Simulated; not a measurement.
Coupled-cluster diagnostics for SnGe3⁺.

Geometry of the doublet (PBE-D4/def2-SVP):

```xyz
4

Ge    0.883    1.479   -1.097
Ge   -1.190    0.318   -0.699
Ge   -1.103   -1.421    0.967
Sn    1.410   -0.376    0.829
```

In the def2 sets Sn takes a core potential; there is no spin–orbit coupling. Correlated methods freeze 31 core orbitals; core or outer-core shells of Ge, Sn are correlated, in sets that lack core-valence functions. In CCSD on the charge 1 doublet the largest single amplitude is 0.27, so its Hartree–Fock determinant may place the open shell otherwise than the density functionals do. Another isomer (doublet) lies 0.14 eV lower at PBE0-D4/def2-TZVP; other spin states weren't run for this one.

Problem. Estimate the CCSD(T) correlation energy, the shares of MP2 and (T), T1 and the reference's ⟨S²⟩ for: charge 1, doublet, own geometry in def2-SVP; and the rough time on 4 threads of Arm Neoverse V2 on a shared host.

Solution. 
```json
{"state": "charge 1, doublet, own geometry", "basis": "def2-SVP", "correlation (eV)": "-20.492", "MP2 share (%)": "93.9", "(T) share (%)": "5.5", "T1": "0.047", "⟨S²⟩ (pure)": "1.55 (0.75)", "wall time": "56 s", "remarks": "large T1 (0.047), spin-contaminated (⟨S²⟩ 1.55)"}
```
Customary marks for T1 are 0.02 (closed shells), 0.045 (open shells) and about 0.05 (3d metals). T1 exceeds 0.02 in 1 of 1 rows and 0.045 in 1; the higher it lies, the less the single-reference result can be trusted.
